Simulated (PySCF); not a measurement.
Compound: C4H6F2O.
Geometry (PBE0-D3(BJ)/def2-SVP, Å), atoms numbered from 1 in this order:
```
atom  x, y, z in Å
C1    -2.1172   -0.0391    0.0372
O2    -0.9674   -0.6212   -0.5543
C3    -0.0995    0.2389   -1.0840
F4    -0.5940    0.9962   -2.0630
C5     1.1834    0.3270   -0.7169
C6     1.8368   -0.4415    0.3674
F7     1.9884    1.1538   -1.3974
H8    -2.7254   -0.8644    0.4266
H9    -1.8331    0.6317    0.8660
H10   -2.7018    0.5260   -0.7044
H11    2.3059    0.2403    1.0950
H12    1.1044   -1.0718    0.8859
H13    2.6323   -1.0878   -0.0384
```

Method: core-valence-separated Tamm–Dancoff BHandHLYP/aug-pcX-1 (pcseg-1 on H) in PySCF, non-relativistic, gas phase, PBE0-D3(BJ)/def2-SVP geometry. BHandHLYP without relativity tends to put these K edges a few eV too low, so spacings mean more than positions.

**Question.** Give energies, oscillator strengths and core holes at the F K edge.

**Answer.** 
```json
{"E (eV)": "686.05", "f": "0.0251", "core hole on": "F7", "main final orbital": "spread"}
{"E (eV)": "686.43", "f": "0.0202", "core hole on": "F4", "main final orbital": "LUMO+2 (37 %)"}
{"E (eV)": "686.81", "f": "0.0094", "core hole on": "F7", "main final orbital": "LUMO+7 (58 %)"}
{"E (eV)": "687.02", "f": "0.0112", "core hole on": "F4", "main final orbital": "LUMO+7 (53 %)"}
{"E (eV)": "687.40", "f": "0.0132", "core hole on": "F7", "main final orbital": "LUMO+1 (37 %)"}
{"E (eV)": "687.98", "f": "0.0183", "core hole on": "F4", "main final orbital": "LUMO (30 %)"}
{"E (eV)": "688.04", "f": "0.0067", "core hole on": "F7", "main final orbital": "LUMO+2 (38 %)"}
{"E (eV)": "688.18", "f": "0.0014", "core hole on": "F7", "main final orbital": "LUMO (43 %)"}
{"E (eV)": "688.37", "f": "0.0010", "core hole on": "F7", "main final orbital": "LUMO+3 (39 %)"}
{"E (eV)": "688.42", "f": "0.0007", "core hole on": "F4", "main final orbital": "LUMO+1 (77 %)"}
{"E (eV)": "688.47", "f": "0.0019", "core hole on": "F4", "main final orbital": "LUMO (33 %)"}
```

The first line with a tenth or more of the strongest one's intensity is at 686.05 eV (f = 0.025), with the hole on F7 (vinyl fluorine). It is also the strongest listed.

**Question.** List the carbon K-edge absorption lines.

**Answer.** 
```json
{"E (eV)": "285.56", "f": "0.0646", "core hole on": "C5", "main final orbital": "LUMO+7 (52 %)", "polarisation": "normal to the local trigonal plane"}
{"E (eV)": "285.81", "f": "0.0067", "core hole on": "C6", "main final orbital": "LUMO+1 (56 %)", "polarisation": "–"}
{"E (eV)": "286.26", "f": "0.0191", "core hole on": "C6", "main final orbital": "LUMO+6 (36 %)", "polarisation": "–"}
{"E (eV)": "286.62", "f": "0.0306", "core hole on": "C6", "main final orbital": "spread", "polarisation": "–"}
{"E (eV)": "286.68", "f": "0.0797", "core hole on": "C3", "main final orbital": "LUMO+7 (63 %)", "polarisation": "normal to the local trigonal plane"}
{"E (eV)": "286.71", "f": "0.0454", "core hole on": "C1", "main final orbital": "spread", "polarisation": "–"}
{"E (eV)": "287.19", "f": "0.0144", "core hole on": "C6", "main final orbital": "LUMO+7 (61 %)", "polarisation": "–"}
{"E (eV)": "287.22", "f": "0.0011", "core hole on": "C1", "main final orbital": "LUMO (63 %)", "polarisation": "–"}
{"E (eV)": "287.25", "f": "0.0015", "core hole on": "C6", "main final orbital": "LUMO+2 (48 %)", "polarisation": "–"}
{"E (eV)": "287.46", "f": "0.0462", "core hole on": "C5", "main final orbital": "LUMO+15 (31 %)", "polarisation": "in the local trigonal plane"}
{"E (eV)": "287.73", "f": "0.0040", "core hole on": "C6", "main final orbital": "LUMO (40 %)", "polarisation": "–"}
{"E (eV)": "287.80", "f": "0.0394", "core hole on": "C1", "main final orbital": "LUMO+3 (41 %)", "polarisation": "–"}
{"E (eV)": "287.94", "f": "0.0356", "core hole on": "C1", "main final orbital": "spread", "polarisation": "–"}
{"E (eV)": "287.95", "f": "0.0002", "core hole on": "C6", "main final orbital": "LUMO+8 (35 %)", "polarisation": "–"}
{"E (eV)": "288.20", "f": "0.0050", "core hole on": "C6", "main final orbital": "spread", "polarisation": "–"}
{"E (eV)": "288.26", "f": "0.0060", "core hole on": "C6", "main final orbital": "LUMO+3 (34 %)", "polarisation": "–"}
{"E (eV)": "288.67", "f": "0.0019", "core hole on": "C6", "main final orbital": "spread", "polarisation": "–"}
{"E (eV)": "288.79", "f": "0.0057", "core hole on": "C5", "main final orbital": "LUMO+1 (49 %)", "polarisation": "in the local trigonal plane"}
{"E (eV)": "288.82", "f": "0.0134", "core hole on": "C6", "main final orbital": "spread", "polarisation": "–"}
```

The first line with a tenth or more of the strongest one's intensity is at 285.56 eV (f = 0.065), with the hole on C5 (vinylic C–F carbon), polarised normal to the local trigonal plane: a 1s→π* resonance. The strongest listed is at 286.68 eV (f = 0.080; C3, 1s→π*).

**Question.** Give energies, oscillator strengths and core holes at the O K edge.

**Answer.** 
```
E (eV)       f  core hole on  main final orbital
534.33  0.0187            O2              spread
534.69  0.0078            O2       LUMO+7 (45 %)
534.94  0.0093            O2         LUMO (59 %)
535.77  0.0034            O2       LUMO+1 (44 %)
536.00  0.0029            O2       LUMO+3 (76 %)
536.16  0.0021            O2              spread
536.50  0.0167            O2              spread
```

The first line with a tenth or more of the strongest one's intensity is at 534.33 eV (f = 0.019), with the hole on O2 (ether oxygen). It is also the strongest listed.

Roots within 0.03 eV whose holes lie on the same, on equivalent or on shared atoms are summed into one line, and the highest roots are left out, as the search may have cut off their partners. Final orbitals are the ground state's empty Kohn–Sham orbitals. A dash: too weak, shared between unlike atoms, or no plane or axis to refer to.

**Question.** What length of transition dipole belongs to the line at 687.98 eV?

**Answer.** From f = (2/3) ΔE |μ|² in atomic units, with ΔE = 25.283 Eh and f = 0.0183: |μ| = 0.033 au = 0.08 D.

Only the lowest roots of each edge were sought.

On one thread of an Intel Xeon at 2.50 GHz, shared host with 64 logical CPUs at a one-minute load of 59, this took 70 s wall and 1.0 GiB of memory at its peak.

One conformer stands for the species.
